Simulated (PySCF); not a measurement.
## Do core-level shifts follow atomic charges?

Ge(eta1-allyl)2H2, C₆H₁₂Ge.
Z-matrix (Å and degrees, PBE0-D3(BJ)/def2-SVP geometry), rows numbered from 1:
```
Ge
C   1  1.9742
C   2  1.4889  1  111.65
C   3  1.3361  2  125.80  1   105.35
H   2  1.1028  1  106.76  3  -121.78
H   2  1.1016  1  107.78  3   122.69
H   3  1.0979  2  115.88  1   -72.47
H   4  1.0951  3  121.56  2     1.99
H   4  1.0927  3  121.35  2  -178.08
C   1  1.9742  2  110.27  3   175.67
C  10  1.4892  1  111.52  2   176.00
C  11  1.3361 10  125.72  1   103.66
H  10  1.1024  1  107.02  2    54.06
H  10  1.1017  1  107.52  2   -61.52
H  11  1.0979 10  115.87  1   -74.14
H  12  1.0951 11  121.53 10     2.04
H  12  1.0927 11  121.35 10  -178.02
H   1  1.5430  2  109.72  3    55.59
H   1  1.5430  2  109.17  3   -63.57
```

Binding energies: PySCF 2.14.0, delta-SCF UKS SCAN, pcX-2 on the ionised atom, pcseg-1 elsewhere, spin-free X2C. Charges: PBE0/pcSseg-1 (pcSseg-2 on Ge) ground-state density, for the ionised atom.

| atom | environment | C 1s (eV) | Mulliken (e) | IAO (e) | Hirshfeld (e) | ESP (e) |
| --- | --- | --- | --- | --- | --- | --- |
| C4 | carbon bonded to C and 2 H | 289.71 | -0.167 | -0.333 | -0.114 | -0.571 |
| C2 | carbon bonded to C, Ge and 2 H | 290.25 | -0.265 | -0.499 | -0.150 | -0.350 |
| C3 | carbon bonded to 2 C and H | 290.44 | -0.241 | -0.122 | -0.041 | -0.004 |

Question: Give the correlation coefficient and slope of binding energy on charge for each scheme.

Answer: ESP: r = 0.92, slope 1.2 eV per e; Hirshfeld: r = 0.43, slope 2.9 eV per e; IAO: r = 0.32, slope 0.6 eV per e; Mulliken: r = -0.88, slope -6.5 eV per e. ESP charges have the highest r, on only 3 points.

Question: The point-charge model writes a binding energy as kq + V + constant, with V the potential of the other atoms' charges at the site. What does it give with the Mulliken charges?

Answer: V = Σ 14.40 eV Å × q/r over all other atoms: +1.27 eV at C4, +2.66 eV at C2, +0.88 eV at C3. Fitting binding energy − V to q gives k = 3.0 eV per e and leaves an rms residual of 0.80 eV, against 0.15 eV for the fit on q alone. The model has no term for differences in relaxation between sites.

The unrestricted hole states depart most from a pure doublet (⟨S²⟩ = 0.75; over 0.85 named) for C 1s of C3/C11 (0.86), which makes this value less certain. Geometry: PBE0-D3(BJ)/def2-SVP, one conformer, isolated molecule.

Cost: of two timed runs behind this (inputs of 19 atoms), the shorter took 52 s of wall time and the longer 58 s, on one thread of Arm Neoverse V1. Among them: PBE0/pcSseg-1 Ge:pcSseg-2 NMR shielding, 52 s. The hosts were shared with other jobs, which can slow a run.
